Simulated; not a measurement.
## Which is lower?

The two ends of one reaction step of CH4BFO, closed shell (PBE0-D4/def2-TZVP).

A:

```xyz
8
angstrom
B -0.6979 -0.0215 -0.2668
C 0.5559 0.2746 0.6245
O -0.7063 -0.7380 -1.4156
H 0.1589 -1.0711 -1.6594
F -1.8830 0.4594 0.1066
H 1.4865 -0.1548 0.2491
H 0.6953 1.3552 0.7240
H 0.3905 -0.1037 1.6376
```

B:

| atom | x (Å) | y (Å) | z (Å) |
| --- | --- | --- | --- |
| B1 | -1.8666 | -0.1882 | -0.9308 |
| C2 | 1.1238 | 0.1045 | 0.5461 |
| O3 | -1.5354 | -0.8528 | -1.8816 |
| H4 | 0.9417 | -0.4383 | -0.3821 |
| F5 | -2.2345 | 0.5177 | 0.0741 |
| H6 | 2.1827 | 0.0403 | 0.7946 |
| H7 | 0.8485 | 1.1523 | 0.4245 |
| H8 | 0.5399 | -0.3353 | 1.3550 |

Computed with an electronic-structure code (basis: def2-TZVPP); correlated methods freeze the cores. B3LYP uses VWN-RPA correlation.

(1) Which structure is lower at CCSD(T), and by how much? (Judge from chemistry; the value comes from the calculation.)

The T1 diagnostic stays at or below 0.014.

Answers

(1) Computed: A, by 110.2 kJ/mol (electronic energy, against the other). By their contacts, A is CH₄BFO ([CH3][B]([OH])[F]) and B is a complex of BOF + CH₄.

All methods give the same order:

```tsv
method	E(B) − E(A) (kJ/mol)
SPW92	145.3
PBE-D4	107.6
BLYP-D4	85.4
r2SCAN-D4	116.5
B97M-V	109.1
PBE0-D4	124.6
B3LYP-D4	102.6
r2SCAN0-D4	128.8
BHLYP-D4	120.5
CAM-B3LYP-D4	114.8
wB97X-V	120.2
wB97M-V	115.7
B2PLYP	100.8
PBE-QIDH	126.1
RPA on PBE	101.0
HF	114.8
MP2	104.0
CCSD	113.6
CCSD(T)	110.2
```

Labels in which every atom is bracketed show which atoms are joined, not bond orders.

For scale, one of the runs: CCSD(T)/def2-TZVPP, 180 basis functions, launched by `dft run in.yaml --threads 2 --pin off --events-out ev --progress --plain --max-ram 4352MiB`. Time: 49 s of wall clock on 2 CPU threads of an Arm Neoverse V2; the host was shared. Peak host memory: 1.9 GiB.
